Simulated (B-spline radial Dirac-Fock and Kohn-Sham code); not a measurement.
**Ionisation of each subshell: Pu¹⁷⁺**

System: plutonium as Pu¹⁷⁺ in the configuration [Xe] 4f14 5d9; nuclear rms radius 5.8948 fm (A = 244).

Model: Dirac-Fock energy differences between relaxed states, corrected for Breit and QED terms. Program: a B-spline atomic structure program. The model has no electron correlation. Energies are counted from the vacuum level. Not every subshell is listed.

All terms are in eV, carry their sign (relaxation lowers the binding energy) and add up to the binding energy; ⟨r⟩ is the mean radius of the orbital in the initial state.

```tsv
subshell	−ε (Koopmans)	relaxation	Breit	self-energy	vacuum polarisation	binding energy	⟨r⟩ (bohr)
1s	123019.1	-98.15	-517.32	-372.68	95.98	122127.0	0.013
2s	23624.5	-55.53	-64.97	-61.82	15.40	23457.6	0.055
2p1/2	22784.1	-61.50	-107.54	-6.07	1.95	22611.0	0.044
2p3/2	18518.2	-55.01	-56.51	-5.72	-0.45	18400.5	0.055
3s	6336.0	-28.23	-13.02	-14.54	3.62	6283.8	0.142
3p1/2	5953.9	-29.86	-21.91	-1.81	0.51	5900.8	0.134
3p3/2	4955.3	-26.35	-10.76	-1.54	-0.14	4916.5	0.152
3d3/2	4356.1	-30.06	-9.58	0.89	-0.16	4317.2	0.131
4s	1919.8	-9.80	-3.09	-3.92	0.98	1904.0	0.309
4p1/2	1745.3	-9.98	-5.27	-0.42	0.13	1729.7	0.307
4p3/2	1478.0	-8.29	-2.25	-0.36	-0.05	1467.0	0.342
4d3/2	1199.8	-8.57	-1.70	0.26	-0.05	1189.8	0.338
4f5/2	783.7	-9.00	-0.13	0.23	-0.03	774.8	0.335
4f7/2	770.8	-8.73	0.22	0.18	-0.03	762.4	0.341
5s	682.6	-1.76	-0.78	-1.03	0.26	679.3	0.635
5p1/2	609.8	-1.67	-1.27	-0.10	0.03	606.8	0.654
5p3/2	541.5	-1.27	-0.51	-0.08	-0.01	539.7	0.719
5d	422.7	-1.03	-0.21	0.05	-0.01	421.5	0.796
```

For the deepest level, K (1s), the Breit terms make up -0.424 % of the binding energy, QED -0.227 % and orbital relaxation -0.080 %.

Going to the tabulated ground configuration of the next ion removes an electron from O4,5 (5d), computed at 421.5 eV. NIST lists 416 ± 3 eV as the ionisation energy of this species (theoretical), -5.54 eV from the computed value. Where a p, d or f shell is open in either ion the computed value averages over both j values and all terms, while the table refers to the lowest levels; that difference holds spin-orbit splitting (largest in heavy or highly charged ions), term energies where several electrons share open shells, and correlation, and it can reach 10 % or more.
